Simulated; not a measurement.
Results of a calculation; reference values are marked as such.
Fl I, configuration [Rn] 5f14 6d10 7s2 7p2 (a chosen configuration; the ground configuration is not known).

Level of theory: scalar-relativistic Kohn-Sham, RPBE, spin-polarised, spherical densities, finite nucleus; open shells are filled with parallel spins first (spin-orbit coupling, left out, can overturn this in heavy ions); Fermi nuclear charge, rms radius 6.1 fm (estimated from 0.836 A^(1/3) + 0.57 fm) (a radial shooting solver on a logarithmic mesh with Libxc functionals).

Energy parts (eV):
total: -1339677.47
kinetic: 1802290.68
electron-nucleus: -3596316.21
Hartree: 473611.67
exchange-correlation: -19263.61

Orbitals (lengths in bohr, moments of r in powers of bohr; r(max) is where P^2 peaks):
orbital,occ.,eigenvalue (eV),r(max),<r^2>
1s up,1,-201833.1,0.005007,0.0001318
1s down,1,-201833.1,0.005007,0.0001318
2s up,1,-41464.00,0.03307,0.001910
2s down,1,-41464.00,0.03307,0.001910
2p up,3,-30731.53,0.03107,0.002035
2p down,3,-30731.52,0.03107,0.002035
3s up,1,-11163.68,0.09615,0.01249
3s down,1,-11163.67,0.09615,0.01249
3p up,3,-8308.298,0.1054,0.01526
3p down,3,-8308.293,0.1054,0.01526
3d up,5,-6640.045,0.08758,0.01310
3d down,5,-6640.041,0.08758,0.01310
4s up,1,-3218.934,0.2134,0.05574
4s down,1,-3218.927,0.2134,0.05574
4p up,3,-2295.949,0.2406,0.07157
4p down,3,-2295.941,0.2406,0.07157
4d up,5,-1661.763,0.2436,0.07731
4d down,5,-1661.756,0.2436,0.07731
4f up,7,-1082.055,0.2049,0.06954
4f down,7,-1082.048,0.2049,0.06954
5s up,1,-850.7797,0.4243,0.2136
5s down,1,-850.7664,0.4243,0.2136
5p up,3,-542.4455,0.4889,0.2898
5p down,3,-542.4338,0.4889,0.2898
5d up,5,-309.9414,0.5370,0.3700
5d down,5,-309.9251,0.5370,0.3700
6s up,1,-162.1975,0.8345,0.8674
6s down,1,-162.1615,0.8345,0.8676
5f up,7,-98.3048,0.5881,0.5238
5f down,7,-98.2819,0.5881,0.5237
6p up,3,-77.3559,1.016,1.368
6p down,3,-77.3407,1.016,1.366
6d up,5,-17.1074,1.295,2.775
6d down,5,-16.8924,1.293,2.708
7s up,1,-15.6502,1.892,5.359
7s down,1,-14.8921,1.873,5.226
7p up,2,-3.5700,2.851,14.76
7p down,0,-2.4523,2.852,14.89

The highest occupied level is 7p up at -3.570 eV. The density falls to 0.001 e/bohr^3 at r = 4.82 bohr. Summed over all electrons, <r^2> = 93.20 bohr^2, which gives a Langevin (diamagnetic) susceptibility term of -73.8 x 10^-6 cm^3/mol. The electron density at the nucleus is 4.893e+07 e/bohr^3 (large components only). Spin moment in Bohr magnetons: 2. The spin density at the nucleus is -119.7 e/bohr^3 (1s -2.6, 2s 1.3, 3s 0.6, 4s 0.0, 5s 0.8, 6s 3.7, 7s -123.7).

Run time: the run behind this needed 0.52 s of wall time on one thread (processor not recorded).
